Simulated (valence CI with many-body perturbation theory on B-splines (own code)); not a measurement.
# Gd⁵⁰⁺: what the settings do

Computed by configuration interaction combined with many-body perturbation theory (CI+MBPT): four valence electrons over a frozen Dirac-Fock core [Ne], radial functions for each j: 6 s, 6 p, 5 d, 3 f, 1 g, with the one-electron correlation potential Σ1 (screened to all orders), the two-electron term Σ2, the three-electron term Σ3, Breit, model QED; selected single and double excitations, second order for the rest, scaled by the run's own slope (own B-spline code, finite nucleus).

The last digits are not significant, and no measured levels were compared; by estimate large intervals hold to a few tenths of a per cent, small ones and those within an open d or f shell to about a per cent.

The reference run has the lowest level (3s^2 3p1/2^2) J=0 and an ionisation energy of 4579.72 eV. Its largest variational space holds 10000 state functions.

Levels are named by their leading jj configuration (3d3/2^4 stands for four electrons in 3d with j = 3/2), which in mixed levels can hold well under half, so a name can repeat and another be missing. Letters in brackets count levels of one name in rising energy.

Changed runs:
A. correlating orbitals by l 3 3 3 2 1 → 4 4 0 0 0; natural orbitals for correlation on → off
B. factor on the speed of light 1 → 100; QED terms on → off
C. natural orbitals for correlation on → off
D. factor on the speed of light 1 → 1.1 (bad on purpose)

Excitation energies of the reference run in cm⁻¹, and shifts in cm⁻¹:

| Level | Reference | A | B | C | D |
| --- | --- | --- | --- | --- | --- |
| (3s^2 3p1/2 3p3/2) J=1 | 1379080 | -720 | -1379038 | -627 | -282832 |
| (3s^2 3p1/2 3p3/2) J=2 | 1443070 | +99 |  | -98 | -282877 |
| (3s 3p1/2^2 3p3/2) J=2 | 2455630 | -928 |  | -711 | -316931 |
| (3s 3p1/2^2 3p3/2) J=1 | 2649780 | +315 | -1732748 | +97 | -315839 |
| (3s^2 3p1/2 3d3/2) J=2 | 2856930 | +572 |  | -24 | -294072 |
| (3s^2 3p3/2^2) J=2 | 2868980 | -431 |  | -552 | -566550 |
| (3s^2 3p3/2^2) J=0 | 3007090 | +487 | -2769349 | +118 | -566991 |
| (3s^2 3p1/2 3d3/2) J=1 | 3136700 | +2464 |  | +1425 | -304056 |
| (3s^2 3p1/2 3d5/2) J=2 | 3302770 | +458 |  | -61 | -376324 |
| (3s^2 3p1/2 3d5/2) J=3 | 3311360 | +1225 |  | +425 | -365292 |
| (3s 3p1/2 3p3/2^2) J=2 [a] | 3807490 | -1143 |  | -1034 | -571006 |
| (3s 3p1/2 3p3/2^2) J=3 | 3916650 | -506 |  | -598 | -587646 |
| Ionisation energy (eV) | 4579.72 | -0.40 | -219.14 | -0.32 | -43.37 |

A blank means that the level has no clear partner in that run.

Cost: 5 timed runs behind this took 6.7 to 11 s of wall time each (median 10 s), on one thread of Arm Neoverse V2. The hosts were shared with other jobs.
